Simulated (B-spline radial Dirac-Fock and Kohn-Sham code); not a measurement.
**Cm⁶⁺: non-radiative channels of the 3d5/2 vacancy**

System: the Cm⁶⁺ ion in the configuration [Rn] 5f4.

These are calculated numbers from a B-spline atomic structure program; the model is a relativistic independent-particle model: LDA orbitals of the hole state, radiative multipoles to third order, Auger rates from the Coulomb interaction with a continuum orbital, Dirac-Fock energies. Kinetic energies are configuration averages from the vacuum level; the two-hole energies are estimated from single-hole states.

| transition | kinetic energy (eV) | width (meV) | share (%) |
| --- | --- | --- | --- |
| M5-N1N5 | 1311.4 | 123 | 3.1 |
| M5-N2N5 | 1492.4 | 124 | 3.2 |
| M5-N3N5 | 1793.5 | 177 | 4.5 |
| M5-N4N5 | 2078.6 | 257 | 6.5 |
| M5-N5N5 | 2133.3 | 281 | 7.2 |
| M5-N4N7 | 2474.2 | 158 | 4.0 |
| M5-N5N6 | 2514.3 | 245 | 6.2 |
| M5-N5N7 | 2531.0 | 399 | 10.2 |
| M5-N6N7 | 2909.2 | 709 | 18.1 |
| M5-N7N7 | 2924.4 | 484 | 12.3 |

The listed channels hold 75 % of the non-radiative rate. Summed by principal shells, of 3.92 eV in all: MNN 81.9 %, MNO 16.2 %, MOO 0.9 %, MNP 0.9 %.
